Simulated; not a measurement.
The potassium ion K3+, 16 electrons, occupied as [Ne] 3s1 3p4 3d1 (not the ground configuration). Calculated with a radial shooting solver on a logarithmic mesh with Libxc functionals: non-relativistic Kohn-Sham, PBEsol, spin-unpolarised, spherical densities, point nucleus.

Normalised radial functions P(r) = r R(r), r in bohr:

r              4s
0.005097   0.0348
0.006637   0.0440
0.008642   0.0551
0.01125    0.0681
0.01465    0.0828
0.01908    0.0984
0.02484    0.1133
0.03209    0.1246
0.04179    0.1290
0.05441    0.1204
0.07085    0.0928
0.09226    0.0412
0.1201    -0.0341
0.1564    -0.1229
0.2037    -0.2009
0.2652    -0.2310
0.3426    -0.1796
0.4461    -0.0313
0.5809     0.1762
0.7564     0.3469
0.985      0.3601
1.283      0.1459
1.67      -0.2298
2.175     -0.5699
2.832     -0.6798
3.658     -0.5318
4.763     -0.2685
6.202     -0.0825
8.076     -0.0139
10.52     -0.0011

4s (empty): eigenvalue -23.134 eV, 3 radial nodes at r = 0.108, 0.466, 1.43 bohr, <r> = 2.96 bohr, 90 % of the charge inside 4.24 bohr.

Run time: the calculation behind this took 0.07 s on one thread of Arm Neoverse V2. The host was shared with other jobs.
